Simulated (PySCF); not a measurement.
# How methods differ on the ionisation energy of Cf⁸¹⁺

Cf⁸¹⁺ [Ne] 3s2 3p5 (2P) → Cf⁸²⁺ [Ne] 3s2 3p4 (3P), as a difference of total energies. Calculation: PySCF 2.14, in an uncontracted even-tempered set (16 s from 30 bohr⁻², ratio 2.5; 13 p from 38 bohr⁻², ratio 2.5; 4 d from 150 bohr⁻², ratio 2.7; 4 f from 230 bohr⁻², ratio 2.7); scalar relativity by spin-free X2C-1e. Correlated levels: outer shells: 1s2 frozen; virtual orbitals above 40 to 60 times the deepest correlated orbital energy dropped. The calculations carry no spin-orbit coupling.

```
                method  ionisation energy (eV)
                   UHF                 11876.9
                   LDA                 11877.7
                   PBE                 11879.8
                  PBE0                 11879.6
                r2SCAN                 11880.8
                  BP86                 11881.6
                M06-2X                 11880.6
    MP2 (outer shells)                 11878.4
SCS-MP2 (outer shells)                 11878.3
```

Spin-orbit coupling is strong in these open shells (close to jj coupling). The scalar numbers leave it out and a first-order estimate fails, so it can dominate the gap to the real levels.

Breit and QED terms and the two-electron picture change are absent.

For comparison: 11470 ± 160 eV (theoretical estimate listed by NIST; NIST Atomic Spectra Database, ionization energies).
